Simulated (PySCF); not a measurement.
Calculation: B3LYP-D3(BJ)/def2-TZVP (PySCF). Isolated molecules, 0 K electronic values unless said otherwise. One relaxed conformer stands for a flexible species; it need not be the lowest. B3LYP has the VWN-RPA correlation part, as in Gaussian. 

Reference species (SMILES): `C=C1C=CC1` (neutral, multiplicity 1).

```json
{
  "HOMO": "-6.47 eV",
  "LUMO": "-0.84 eV"
}
```

Changed species: `C1(C=C)C=C1` (C–C–C–C torsion 150°).

Question: What does the change do to the HOMO and LUMO?

Answer: the HOMO falls by 0.17 eV, to -6.64 eV; the LUMO goes up by 0.26 eV, to -0.58 eV.
